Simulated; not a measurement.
Reactions of C$_{3}$H$_{9}$BO (`CB(C)CO`).

Gas-phase electronic energies from the program, PBE0-D4/def2-TZVP geometries. CCSD(T)/CBS adds triple-zeta CCSD(T) − MP2 to the extrapolated MP2 energy (def2 sets, frozen cores). This one scheme is used for every species. DFT in def2-TZVPP. No spin–orbit coupling; open shells (•) take unrestricted orbitals. Each species was taken in one conformer, which may not be the lowest. Close contacts that the SMILES don't draw, and that count in the energies: O···B 1.66 Å in `BC(C)(C)O`; S···B 2.35 Å in `CB(C)CS`.

| reaction | CCSD(T)/CBS(def2) (kJ/mol) |
| --- | --- |
| `CB(C)CO` + NH₃ → `CB(C)N` + CH₃OH | ? |
| `CB(C)CO` → `C[B]C`• + `[CH2]O`• | 420 |
| `CB(C)CO` → `BC(C)(C)O` | ? |
| `CB(C)CO` + `O=CO` → `CB(C)OC=O` + CH₃OH | ? |
| `CB(C)CO` + `O[SiH3]` → `CB(C)O[SiH3]` + CH₃OH | -136 |
| `CB(C)CO` + HCl → `CB(C)Cl` + CH₃OH | -101 |
| `CB(C)CO` → `BOC(C)C` | -78 |
| `CB(C)CO` + H₂ → `CBCO` + CH₄ | -17 |
| `CB(C)CO` → `CC(C)BO` | -134 |
| `CB(C)CO` + H₂S → `CB(C)CS` + H₂O | -61 |

**Question.** Fill in the missing values. (Best estimate.)

**Answer.** Computed: `CB(C)CO` + NH₃ → `CB(C)N` + CH₃OH: -128.2 kJ/mol; `CB(C)CO` → `BC(C)(C)O`: +64.0 kJ/mol; `CB(C)CO` + `O=CO` → `CB(C)OC=O` + CH₃OH: -107.8 kJ/mol.

Largest T1 diagnostic: 0.016, for `[CH2]O`•.

Wall-clock times of runs on species here (2 to 14 atoms): PBE0-D4/def2-TZVPP single point (21 runs), 0.05 to 6 s each; PBE0-D4/def2-TZVP vibrational analysis (19 runs), 0.15 s to 5.7 min each. They ran on 2 to 4 threads of various AMD EPYC and Arm Neoverse processors (where recorded). Some hosts were shared with other jobs. The program was a development build.
